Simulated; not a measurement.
Charge is removed step by step from the 6p level of the berkelium ion Bk+, starting from [Rn] 5f9 7s1. Method: scalar-relativistic Kohn-Sham, BLYP, spin-unpolarised, spherical densities, finite nucleus; Fermi nuclear charge, rms radius 5.82 fm (estimated from 0.836 A^(1/3) + 0.57 fm); computed with a radial shooting solver on a logarithmic mesh with Libxc functionals.

removed (e)  E - E(0) (eV)  eigenvalue (eV)  E minus straight line (eV)
0                    0.000          -30.128                       0.000
0.1                  3.060          -31.194                      -0.496
0.2                  6.228          -32.274                      -0.885
0.3                  9.505          -33.365                      -1.165
0.4                 12.890          -34.467                      -1.336
0.5                 16.387          -35.579                      -1.395
0.6                 19.995          -36.702                      -1.344
0.7                 23.716          -37.834                      -1.179
0.8                 27.551          -38.976                      -0.901
0.9                 31.500          -40.126                      -0.508
1                   35.565          -41.285                       0.000

Removing the whole electron costs 35.565 eV by Delta-SCF, against 30.128 eV from minus the eigenvalue at the starting occupation. Slater's transition state (half an electron removed) gives 35.579 eV. Integrating minus the eigenvalue over the occupation (Janak's theorem) gives 35.621 eV. In this scalar-relativistic scheme the density is built from large components alone, so the theorem holds only approximately. The mean slope of the eigenvalue, de/dn, is 11.2 eV per electron.

Time and hardware: 11 timed runs behind this took 0.19 to 0.2 s of wall time each (median 0.19 s), on one thread (processor not recorded).
